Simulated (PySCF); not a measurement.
This PySCF input asks for the NMR shieldings of `F[SiH2]N1C[SiH2]C12CC2`, C4H10FNSi2; the geometry comes from GFN2-xTB.

```python
import basis_set_exchange as bse
import numpy as np
from pyscf import gto, dft
from pyscf.prop import nmr

atoms = """
F     3.039247    1.304728    0.439619
Si    2.191584    0.084824   -0.185275
N     0.566490    0.489093    0.118674
C     0.000036    1.842519    0.106424
Si   -1.783130    1.146068    0.144422
C    -0.611904   -0.343110    0.064834
C    -0.665916   -1.688272    0.727997
C    -0.676434   -1.591323   -0.767630
H     2.573125   -1.110639    0.550719
H     2.614935    0.073969   -1.587141
H     0.278894    2.401977   -0.788919
H     0.335916    2.417944    0.970531
H    -2.538746    1.324476    1.383065
H    -2.613293    1.377913   -1.037856
H     0.232270   -2.047926    1.205348
H    -1.576738   -1.976029    1.232409
H    -1.593730   -1.817636   -1.291526
H     0.218634   -1.882260   -1.297350
"""
names = dict.fromkeys(["F", "Si", "N", "C", "H"], "pcSseg-1")
basis = {el: gto.basis.parse(bse.get_basis(n, elements=[el], fmt="nwchem")) for el, n in names.items()}
mol = gto.M(atom=atoms, basis=basis, charge=0, verbose=0)
mf = dft.RKS(mol, xc="PBE0")
mf.grids.level = 2
mf.grids.alignment = dft.numint.BLKSIZE   # the property module wants whole blocks of grid points
mf.conv_tol = 1e-9
mf.kernel()

calc = nmr.RKS(mf)   # GIAO
C = mf.mo_coeff
Co = C[:, mf.mo_occ > 0]
resp = mf.gen_response(singlet=True, hermi=2)
def vind(x):   # induced exchange potential for any number of trial vectors
    d = np.einsum("pi,xij,qj->xpq", C, 2 * x.reshape(-1, C.shape[1], Co.shape[1]), Co, optimize=True)
    return np.einsum("xpq,pi,qj->xij", resp(d - d.transpose(0, 2, 1)), C, Co, optimize=True).ravel()
mo1, _ = nmr.rhf.solve_mo1(calc, with_cphf=vind)
sigma = calc.kernel(mo1)
for i, s in enumerate(sigma):   # ppm
    print("%2d %-2s %9.2f" % (i, mol.atom_pure_symbol(i), np.trace(s) / 3))
```

**Question.** What does it print?

**Answer.** 
```
 0 F     387.72
 1 Si    373.92
 2 N     225.64
 3 C     153.36
 4 Si    369.66
 5 C     150.47
 6 C     176.31
 7 C     170.14
 8 H      26.83
 9 H      26.56
10 H      28.31
11 H      28.11
12 H      26.76
13 H      26.82
14 H      30.67
15 H      31.32
16 H      31.15
17 H      31.46
```

These numbers come from an equivalent density-fitted implementation of the same equations, which agrees with the script to about 0.01 ppm for H and up to a few tenths of a ppm for heavy atoms, so last digits may differ.

**Question.** Turn these shieldings into chemical shifts. Scale: 19F (170.95 ppm) against CFCl3; TMS for 29Si (349.16 ppm), 13C (186.93 ppm), 1H (31.72 ppm); 15N (267.73 ppm) against NH3 (reference shieldings calculated alike).

**Answer.** Averaging equivalent atoms: F 0: -216.8; Si 4: -20.5; Si 1: -24.8; N 2: 42.1; C 5: 36.5; C 3: 33.6; C 6/7: 13.7; H 8/9: 5.03; H 12/13: 4.93; H 10/11: 3.51; H 14/17: 0.65; H 15/16: 0.48 ppm. Unscaled 19F shifts against computed CFCl3 carry errors that often reach 10 to 50 ppm. Experimental scales use liquid or dissolved standards, which lie at an offset from isolated NH3 (liquid NH3: subtract about 20 ppm).

Size and cost of the density-fitted run: 200 basis functions, 36 s wall time on 1 thread of an Arm Neoverse V1, shared host; peak memory 0.82 GiB.
